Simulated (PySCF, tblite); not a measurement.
Computed geometry: GFN2-xTB, gas phase. One conformer each, none proved a minimum here. Atom numbers follow the mapped SMILES. Open shells are treated by occupation alone.

**Question.** Rank these C–N bonds from shortest to longest.
A. N1–C2 in `[N:1]#[C:2][CH2:3][C@@H:4]([SiH3:5])/[C:6]([F:7])=[CH:8]\[F:9]` with C2–C3–C4–Si5 64°, C3–C4–C6–F7 -52°
B. C3–N4 in `[CH3:1][c:2]1[cH:3][n:4][n:5][c:6]([SiH3:7])[c:8]1[Cl:9]`
C. N2–C4 in `[O:1]=[N+:2]([O-:3])[c:4]1[cH:5][cH:6][c:7]([F:8])[cH:9][cH:10]1`

**Answer.** A (1.143 Å), B (1.315 Å), C (1.444 Å).

- 1.143 Å: drawn triple, nitrile nitrogen to nitrile carbon
- 1.315 Å: aromatic, aromatic CH next to a ring nitrogen to pyridine-type nitrogen, in a 6-membered ring
- 1.444 Å: drawn single, nitro nitrogen to aromatic carbon bearing nitrogen

**Question.** Order the C–O distances, shortest first.
A. C5–O6 in `[CH3:1][CH2:2][C@H:3]([O:4][C:5](=[O:6])[O:7][CH3:8])[SiH2:9][Cl:10]` with C1–C2–C3–O4 -65°, C2–C3–O4–C5 155°, C3–O4–C5–O6 2°, O4–C5–O7–C8 180°, C2–C3–Si9–Cl10 57°
B. C5–O6 in `[CH2:1]=[CH:2][CH2:3][C:4]=[C:5]=[O:6]` (doublet state) with C1–C2–C3–C4 -130°, C2–C3–C4–C5 -10°
C. O6–C7 in `[CH3:1][CH2:2][C@@H:3]1[CH2:4][C@@H:5]([O:6][CH3:7])[Si@@H:8]1[NH2:9]` with C1–C2–C3–C4 179°, C4–C5–O6–C7 175°, C5–Si8–N9–H -166° and 57°, C2–C3–C4–C5 -108°, C3–C4–C5–O6 -133°, C4–C5–Si8–N9 122°, C2–C3–Si8–C5 107°

**Answer.** B (1.184 Å), A (1.202 Å), C (1.395 Å).

- 1.184 Å: drawn double, ends: carbon bonded to C and O; oxygen bonded to C
- 1.202 Å: drawn double, carbonate carbon to carbonate carbonyl oxygen
- 1.395 Å: drawn single, ether oxygen to methoxy carbon

**Question.** Order the C–Si distances, shortest first.
A. C3–Si9 in `[CH3:1][CH2:2][C@H:3]([O:4][C:5](=[O:6])[O:7][CH3:8])[SiH2:9][Cl:10]` with C1–C2–C3–O4 -65°, C2–C3–O4–C5 155°, C3–O4–C5–O6 2°, O4–C5–O7–C8 180°, C2–C3–Si9–Cl10 57°
B. Si5–C7 in `[CH2:1]=[CH:2][C@H:3]1[CH2:4][Si@@H:5]([OH:6])[CH2:7]1` with C1–C2–C3–C4 124°, C4–Si5–O6–H 46°, C2–C3–C4–Si5 132°, C3–C4–Si5–O6 -126°, C4–Si5–C7–C3 9°, C2–C3–C7–Si5 -132°
C. C6–Si7 in `[CH3:1][c:2]1[cH:3][n:4][n:5][c:6]([SiH3:7])[c:8]1[Cl:9]`
D. C4–Si5 in `[N:1]#[C:2][CH2:3][C@@H:4]([SiH3:5])/[C:6]([F:7])=[CH:8]\[F:9]` with C2–C3–C4–Si5 64°, C3–C4–C6–F7 -52°

**Answer.** C (1.895 Å), B (1.910 Å), A (1.922 Å), D (1.933 Å).

- 1.895 Å: drawn single, substituted aromatic carbon to SiH3 silicon
- 1.910 Å: drawn single, oxygen-bound silicon to sp3 carbon bound to silicon, in a 4-membered ring
- 1.922 Å: drawn single, sp3 carbon bound to oxygen to chlorine-bound silicon
- 1.933 Å: drawn single, sp3 carbon bound to silicon to SiH3 silicon

**Question.** Order these C–C–O angles, narrowest first.
A. C4–C5–O6 in `[CH2:1]=[CH:2][CH2:3][C:4]=[C:5]=[O:6]` (doublet state) with C1–C2–C3–C4 -130°, C2–C3–C4–C5 -10°
B. C4–C5–O6 in `[CH3:1][CH2:2][C@@H:3]1[CH2:4][C@@H:5]([O:6][CH3:7])[Si@@H:8]1[NH2:9]` with C1–C2–C3–C4 179°, C4–C5–O6–C7 175°, C5–Si8–N9–H -166° and 57°, C2–C3–C4–C5 -108°, C3–C4–C5–O6 -133°, C4–C5–Si8–N9 122°, C2–C3–Si8–C5 107°
C. C2–C3–O4 in `[CH3:1][CH2:2][C@H:3]([O:4][C:5](=[O:6])[O:7][CH3:8])[SiH2:9][Cl:10]` with C1–C2–C3–O4 -65°, C2–C3–O4–C5 155°, C3–O4–C5–O6 2°, O4–C5–O7–C8 180°, C2–C3–Si9–Cl10 57°

**Answer.** C (107.1°), B (111.1°), A (169.2°).

Run times: 7 timed runs behind this (inputs of 11 to 24 atoms) took 0.93 to 68 s of wall time each (median 1.4 s), on one thread of various AMD EPYC, Arm Neoverse and Intel Xeon processors (where recorded). Some hosts were shared, so the times are rough.
